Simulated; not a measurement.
Results of a calculation; reference values are marked as such.
Ionisation of Lr2+, [Rn] 5f14 7s1, to Lr3+, [Rn] 5f14, under several functionals. Scalar-relativistic Kohn-Sham, spin-unpolarised, spherical densities, finite nucleus; a radial shooting solver on a logarithmic mesh with Libxc functionals. Known Delta-SCF values: LDA (Slater exchange, Perdew-Wang correlation) 22.130 eV; exchange-only PBE 21.389 eV; OLYP 21.725 eV. What does PBEsol give, and what is its highest occupied eigenvalue?

Answer. 21.729 eV by Delta-SCF; the 7s eigenvalue is -18.206 eV. NIST: 21.80 eV (theoretical).

Beside tabulated values, note that spin-unpolarised runs miss the spin-polarisation part of the exchange energy of open shells, and scalar-relativistic runs lack spin-orbit coupling.

Time and hardware: 12 timed runs behind this took 0.22 to 0.24 s of wall time each (median 0.23 s), on one thread (processor not recorded).
